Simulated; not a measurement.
A set of 12 reactions (redistribution), with CCSD(T)/CBS values in kJ/mol:

| reaction | ΔE |
| --- | --- |
| `C[SiH](O)CF` + `[CH3][AlH][I]` → `C[SiH](O)I` + `[CH3][AlH][CH2]F` | 76.2 |
| `[SH][Al]([Cl])[Br]` + `[SH][Cd][Cl]` → `[SH][Al]([SH])[Cl]` + `[Cl][Cd][Br]` | -3.0 |
| `[SiH3]B[CH2][SnH3]` + `[SiH3]OBCl` → `[SiH3]BO[SiH3]` + `ClB[CH2][SnH3]` | 17.9 |
| `Cl[SiH2]C[SiH2]Cl` + `[CH3][Ga]([F])[SH]` → `C[SiH2]C[SiH2]Cl` + `[F][Ga]([SH])[Cl]` | -7.0 |
| `C[O][W](=[NH])(=[NH])[Cl]` + `[F][Mg][Cl]` → `[NH]=[W](=[NH])([Cl])[Cl]` + `C[O][Mg][F]` | 55.6 |
| `[AlH2][SiH2][SiH2]Cl` + `BN(C=C)[SiH2][SiH3]` → `BN([SiH2][SiH3])[SiH2]Cl` + `C=C[SiH2][AlH2]` | -61.6 |
| `[NH2][GeH2][CH]=O` + `[F][Ga]([SiH3])[Cl]` → `O=[CH][GeH2][SiH3]` + `[NH2][Ga]([F])[Cl]` | -28.7 |
| `C[Si@@H](O)O[Si@H](O)Cl` + `Cl[SiH2][SnH3]` → `C[SiH](O)[SnH3]` + `O[SiH](Cl)O[SiH2]Cl` | 24.0 |
| `S[SiH](Cl)CCl` + `O[SiH2][Si](O)(F)F` → `O[SiH2][SiH](S)Cl` + `O[Si](F)(F)CCl` | -13.5 |
| `BN[SiH2]C` + `O[Si]([SiH3])([SiH3])Cl` → `B[Si](O)([SiH3])Cl` + `C[SiH2]N[SiH3]` | 117.8 |
| `[OH][Ti]([SH])([Cl])[Cl]` + `[NH2][Mo]([F])(=[S])=[S]` → `[F][Ti]([SH])([Cl])[Cl]` + `[NH2][Mo]([OH])(=[S])=[S]` | 1.1 |
| `FB(F)S` + `C[CH2][Mg][O]C` → `CCB(F)S` + `C[O][Mg][F]` | -72.7 |

Program: an electronic-structure code. Geometries: PBE0-D4/def2-TZVP. ΔE: electronic, gas phase. CCSD(T)/CBS is the MP2 limit (def2-TZVPP, def2-QZVPP) plus CCSD(T) − MP2 in def2-TZVPP, frozen cores. This one scheme is used for every species. DFT in def2-TZVPP. def2 core potentials past Kr. For Br, Cd, Ga, Ge, I, Mg, Mo, Sn, Ti, W outer-core shells are correlated without core-valence functions, which leaves a few kJ/mol of doubt a bond. Scalar relativity is left out up to krypton. One conformer a species, not always the lowest. Close contacts that the SMILES don't draw, and that count in the energies: Cl···Al 2.53 Å in `[AlH2][SiH2][SiH2]Cl`; Cl···B 2.33 Å in `B[Si](O)([SiH3])Cl`.

Problem. Give the mean, mean absolute and largest difference (level minus CCSD(T)/CBS, kJ/mol) for: PBE-D4, r2SCAN-D4, ωB97X-V, ωB97M-V, PBE, PBE0, MP2/def2-TZVPP, SCS-MP2/def2-TZVPP, CCSD/def2-TZVPP, MP2/def2-QZVPP, SCS-MP2/def2-QZVPP, HF/CBS(def2), MP2/CBS(def2), CCSD/CBS(def2). (Best estimate.)

Solution. The program gave:
```tsv
level	mean	mean absolute	largest
PBE-D4	2.6	5.8	33.0
r2SCAN-D4	0.5	4.0	15.9
ωB97X-V	0.5	3.9	11.0
ωB97M-V	0.8	3.3	7.9
PBE	2.5	5.9	30.8
PBE0	1.8	4.9	22.0
MP2/def2-TZVPP	-1.5	3.0	-10.0
SCS-MP2/def2-TZVPP	-1.9	3.2	-11.6
CCSD/def2-TZVPP	-0.2	3.5	-6.8
MP2/def2-QZVPP	-2.0	3.6	-13.0
SCS-MP2/def2-QZVPP	-2.5	3.4	-12.7
HF/CBS(def2)	-3.2	10.7	-38.0
MP2/CBS(def2)	-1.9	4.3	-14.6
CCSD/CBS(def2)	-0.6	1.5	-6.6
```

The largest T1 diagnostic in the set is 0.026, for `[OH][Ti]([SH])([Cl])[Cl]` (customary mark 0.02).

CCSD(T)/CBS is a level of theory with its own doubt, and the functionals carry their triple-zeta basis error, so these figures describe this set and don't rank the functionals.

Wall-clock times of runs on species here (3 to 16 atoms): PBE-D4/def2-TZVPP single point (47 runs), 0.5 to 13 s each on 2 to 4 threads, plus one NVIDIA H100 GPU for 6 of the runs; wB97X-V/def2-TZVPP single point (47 runs), 1.6 to 30 s each on 2 to 4 threads, plus one NVIDIA H100 GPU for 6 of the runs; MP2/def2-QZVPP single point (42 runs), 3.2 to 36 s each on 2 to 4 threads, plus one NVIDIA H100 GPU for 8 of the runs; PBE0-D4/def2-TZVP vibrational analysis (34 runs), 5.5 s to 3.9 min each on 2 to 4 threads, plus one NVIDIA H100 GPU for 3 of the runs. They ran on various AMD EPYC, Arm Neoverse and Intel Xeon processors (where recorded). Some hosts and some GPUs were shared with other jobs. The program was a development build.
